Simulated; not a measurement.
`F[SiH2][AlH][Cl]` + `[CH3][Zn][PH2]` → `P[SiH2][AlH][Cl]` + `[CH3][Zn][F]`  (redistribution)

Computed with an electronic-structure code on PBE0-D4/def2-TZVP structures; ΔE is electronic, products minus reactants. CCSD(T)/CBS adds triple-zeta CCSD(T) − MP2 to the extrapolated MP2 energy (def2 sets, frozen cores). DFT in def2-TZVPP. Scalar relativity is left out up to krypton. Each species was taken in one conformer, which may not be the lowest.

`F[SiH2][AlH][Cl]`:

```xyz
7

F     0.698    0.253    2.042
Si    0.269   -0.681    0.806
Al   -0.382    0.684   -1.137
Cl   -0.298    2.772   -0.948
H     1.422   -1.572    0.495
H    -0.848   -1.553    1.268
H    -0.861    0.097   -2.525
```

`[CH3][Zn][PH2]`:

Cartesian coordinates in Å:
```
C -0.280 -1.229 1.167
Zn 0.036 -0.021 -0.326
P 0.406 1.350 -2.119
H -1.351 -1.366 1.334
H 0.159 -0.833 2.086
H 0.161 -2.210 0.974
H 1.452 2.036 -1.439
H -0.584 2.274 -1.677
```

`P[SiH2][AlH][Cl]`:

```xyz
9

P    -1.768   -0.141   -1.187
Si   -0.462    0.942    0.327
Al    1.602   -0.314    0.604
Cl    1.432   -2.090    1.722
H    -0.733   -0.289   -2.151
H    -1.546   -1.428   -0.627
H    -0.268    2.324   -0.195
H    -1.260    1.030    1.581
H     3.003   -0.033   -0.073
```

`[CH3][Zn][F]`:

```xyz
6

C     0.247    0.672   -0.191
Zn   -0.390   -1.063    0.302
F    -0.975   -2.655    0.754
H     1.228    0.854    0.249
H     0.331    0.750   -1.276
H    -0.441    1.442    0.161
```

CCSD(T)/CBS gives +50.2 kJ/mol.

**Question.** Another level gave +52.8 kJ/mol. Which?
A. r2SCAN0/def2-TZVPP
B. PBE/def2-TZVPP
C. r2SCAN/def2-TZVPP
D. CAM-B3LYP/def2-TZVPP

**Answer.** A. r2SCAN0 52.8, PBE 42.8, CAM-B3LYP 57.7, r2SCAN 47.5 kJ/mol.

Largest T1 diagnostic among the species: 0.016.

At CCSD(T), def2-SVP lies −12.0 kJ/mol from the extrapolated value and def2-TZVPP +1.2 kJ/mol. From BLYP to BHLYP (50 % exact exchange), in def2-TZVPP and without D4, ΔE moves by +11.2 kJ/mol.

Wall times of runs on species here (6 to 9 atoms): CCSD(T)/def2-SVP single point (2 runs), 1.1 to 1.3 s each on 2 threads; PBE0-D4/def2-TZVPP single point (4 runs), 0.75 to 4.5 s each on 2 to 4 threads; CCSD(T)/def2-TZVPP single point (2 runs), 18 to 38 s each on 2 threads; PBE0-D4/def2-TZVP relaxation (4 runs), 5.5 to 46 s each on 2 to 4 threads; PBE0-D4/def2-TZVP vibrational analysis (4 runs), 15 s to 2.2 min each on 2 to 4 threads. They ran on various AMD EPYC, Arm Neoverse and Intel Xeon processors. The hosts were shared, so the times are rough. The program was a development build.
